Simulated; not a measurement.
System: C$_{3}$H$_{8}$S, charge 0, singlet. C3H8S (SMILES CC(C)S).
B3LYP-D3(BJ)/def2-TZVP minimum from the program:
```
C
H 1 1.0932
C 1 1.5240 2 109.03
H 3 1.0892 1 111.32 2 -57.57
H 3 1.0925 4 108.08 1 121.64
H 3 1.0935 4 108.61 5 116.70
C 1 1.5240 2 109.03 3 123.02
H 7 1.0892 1 111.32 2 57.57
H 7 1.0925 8 108.08 1 -121.64
H 7 1.0935 8 108.61 9 -116.70
S 1 1.8398 2 102.10 3 -118.49
H 11 1.3447 1 96.42 2 180.00
```

Total energies in cc-pV(D+d)Z, 26 correlated electrons, 8 frozen orbitals. UHF or UKS for unpaired electrons; spin-orbit terms are left out. Correlated methods leave the cores frozen. No relativity.

```
method    program  energy (Eh)  minus CCSDT(Q) (mEh)
--------  -------  -----------  --------------------
HF        unnamed   -515.80664                658.38
MP2       unnamed   -516.38366                 81.37
CCSD      unnamed   -516.44388                 21.14
CCSD(T)   unnamed   -516.46283                  2.20
CCSDT(Q)  unnamed   -516.46502                  0.00
```
